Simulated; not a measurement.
Gas-phase electronic energies from the program, PBE0-D4/def2-TZVP geometries. CBS: MP2 limit from def2 TZ/QZ plus the TZ coupled-cluster correction, frozen cores. This one scheme is used for every species. DFT in def2-TZVPP. For Ga outer-core shells are correlated without core-valence functions, which leaves a few kJ/mol of doubt a bond. Scalar relativity is left out up to krypton. Each species was taken in one conformer, which may not be the lowest.

Consider the ligand exchange at a Ga–O bond: `C[O][Ga]([F])[F]` + CH₃NH₂ → `C[NH][Ga]([F])[F]` + CH₃OH.

`C[O][Ga]([F])[F]`:

Z-matrix (Å, degrees):
```
C
O 1 1.417
H 1 1.095 2 113.3
H 1 1.093 2 109.0 3 -120.8
H 1 1.093 2 109.1 3 120.8
Ga 2 1.750 1 122.4 3 -0.2
F 6 1.729 2 121.3 1 -180.0
F 6 1.739 2 121.5 1 0.1
```

CH₃NH₂:

```xyz
7

C    -0.183   -0.487    0.229
N     0.395    0.563   -0.593
H    -0.665   -0.147    1.157
H     0.596   -1.203    0.502
H    -0.928   -1.034   -0.353
H     1.097    1.075   -0.075
H    -0.312    1.232   -0.866
```

`C[NH][Ga]([F])[F]`:

Z-matrix (Å, degrees):
```
C
N 1 1.448
H 1 1.095 2 111.8
H 1 1.095 2 111.8 3 121.5
H 1 1.091 2 110.0 3 -119.3
Ga 2 1.786 1 126.3 3 119.3
H 2 1.006 1 114.8 3 -60.8
F 6 1.740 2 123.1 1 180.0
F 6 1.742 2 121.4 1 -0.0
```

CH₃OH:

```xyz
6

C     0.236    0.042   -0.264
O    -0.739   -0.616    0.512
H     0.525   -0.643   -1.062
H     1.134    0.288    0.315
H    -0.147    0.961   -0.725
H    -1.008   -0.032    1.224
```

```
             level  ΔE (kcal/mol)
           r2SCANh            1.1
SCS-MP2/def2-TZVPP            1.4
```

What does CCSD(T)/CBS give? (Estimate.)

The program gave: 0.0 kcal/mol. The listed levels differ from it by 1.1, 1.4 kcal/mol.

What do rigid-rotor, harmonic-oscillator terms from PBE0-D4/def2-TZVP frequencies (298.15 K, 1 bar) make of the CCSD(T)/CBS value? (Estimate.)

The program gave: ΔZPE = -0.3 kcal/mol, ΔH = -0.2 kcal/mol, ΔS = -3 J/(mol·K), ΔG = 0.0 kcal/mol.

Largest T1 diagnostic among the species: 0.014.

Leaving LDA and LC-ωPBE aside and taking each functional with its dispersion term where it has one, the values, not all of them listed here, spread over 2.2 kcal/mol, from PBE0-D4 to B97M-V. LDA lies −1.7 kcal/mol from PBE without D4. At CCSD(T), def2-SVP lies +1.6 kcal/mol from the extrapolated value and def2-TZVPP +1.1 kcal/mol.

CCSD(T)/CBS has its own doubt, a few kJ/mol and more with outer-core shells, so smaller differences from it don't rank the levels.

Wall times of runs on species here (6 to 9 atoms): PBE0-D4/def2-TZVPP single point (4 runs), 1.1 to 7 s each on 2 to 4 threads; CCSD(T)/def2-SVP single point (4 runs), 0.55 to 17 s each on 2 to 4 threads; LC-wPBE/def2-TZVPP single point (2 runs), 2.4 to 6.5 s each on 4 threads; PBE0-D4/def2-TZVP relaxation (4 runs), 4.4 s to 2 min each on 2 to 4 threads; PBE0-D4/def2-TZVP vibrational analysis (4 runs), 25 s to 5.2 min each on 2 to 4 threads; CCSD(T)/def2-TZVPP single point (4 runs), 6.5 s to 3.3 min each on 2 to 4 threads. The processor was Arm Neoverse V1 (where recorded). Some hosts were shared, and the program was a development build.
